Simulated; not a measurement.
Program: an electronic-structure code.

Input:

```yaml
crystal:
  lattice:
    - [8.1, 0.0, 0.0]
    - [0.0, 5.727565, 0.0]
    - [0.0, 0.0, 17.295674]
  atoms:
    - { symbol: Al, position: [0.25, 0.25, 0.0578179] }
    - { symbol: Al, position: [0.75, 0.25, 0.0578179] }
    - { symbol: Al, position: [0.25, 0.75, 0.0578179] }
    - { symbol: Al, position: [0.75, 0.75, 0.0578179] }
    - { symbol: Al, position: [0.0, 0.0, 0.1406069] }
    - { symbol: Al, position: [0.5, 0.0, 0.1406069] }
    - { symbol: Al, position: [0.0, 0.5, 0.1406069] }
    - { symbol: Al, position: [0.5, 0.5, 0.1406069] }
    - { symbol: Al, position: [0.25, 0.25, 0.2233959] }
    - { symbol: Al, position: [0.75, 0.25, 0.2233959] }
    - { symbol: Al, position: [0.25, 0.75, 0.2233959] }
    - { symbol: Al, position: [0.75, 0.75, 0.2233959] }
    - { symbol: Al, position: [0.0, 0.0, 0.3061849] }
    - { symbol: Al, position: [0.5, 0.0, 0.3061849] }
    - { symbol: Al, position: [0.0, 0.5, 0.3061849] }
    - { symbol: Al, position: [0.5, 0.5, 0.3061849] }
    - { symbol: O, position: [0.1756128, 0.1462149, 0.3680501] }
    - { symbol: H, position: [0.198287, 0.3068386, 0.3796136] }
    - { symbol: H, position: [0.0606384, 0.1264667, 0.3796136] }
basis:
  ecutwfc: 420.0
kpoints:
  mp_grid: { grid: [3, 4, 1] }
hamiltonian:
  xc: lda
  pseudopotentials: { kind: paw, paw: { folder: soft_1 } }
scf:
  occupations: { method: fermi_dirac, width: 0.15 }
  lower_state_search: "off"
  max_iter: 60
neb:
  images: 3
  f_tol: 0.05
  max_iterations: 8
  order_check: false
  constraints: [{ sites: [0, 1, 2, 3] }]
  final_atoms:
    - { symbol: Al, position: [0.25, 0.2499999968, 0.057817926] }
    - { symbol: Al, position: [0.75, 0.2499999968, 0.057817926] }
    - { symbol: Al, position: [0.25, 0.7499999905, 0.057817926] }
    - { symbol: Al, position: [0.75, 0.7499999905, 0.057817926] }
    - { symbol: Al, position: [0.0, 0.0, 0.1406069074] }
    - { symbol: Al, position: [0.5, 0.0, 0.1406069074] }
    - { symbol: Al, position: [0.0, 0.4999999937, 0.1406069074] }
    - { symbol: Al, position: [0.5, 0.4999999937, 0.1406069074] }
    - { symbol: Al, position: [0.25, 0.2499999968, 0.2233958887] }
    - { symbol: Al, position: [0.75, 0.2499999968, 0.2233958887] }
    - { symbol: Al, position: [0.25, 0.7499999905, 0.2233958887] }
    - { symbol: Al, position: [0.75, 0.7499999905, 0.2233958887] }
    - { symbol: Al, position: [0.0, 0.0, 0.30618487] }
    - { symbol: Al, position: [0.5, 0.0, 0.30618487] }
    - { symbol: Al, position: [0.0, 0.4999999937, 0.30618487] }
    - { symbol: Al, position: [0.5, 0.4999999937, 0.30618487] }
    - { symbol: O, position: [0.1666666667, 0.1666666646, 0.3628464375] }
    - { symbol: H, position: [-0.1666666667, 0.1666666646, 0.2986685396] }
    - { symbol: H, position: [0.051692238, 0.1469185277, 0.385973608] }
  spring: -5.0
```

Launched with:

```bash
$ dft run input.yaml --threads 2 --pin off --max-ram 5120MiB --backend cpu --events-out ev --progress --plain --runs-dir out
```

Question: What happens when this is run?

Answer: The input was rejected before any iteration.

```
Error: invalid value for `neb.spring`: must be finite and > 0; got -5 eV/Å²
```

The LDA path search behind this (19 atoms in its input) lasted 0.03 s of wall time on 2 threads of Arm Neoverse V1. The host was shared with other jobs. The program was a development build.
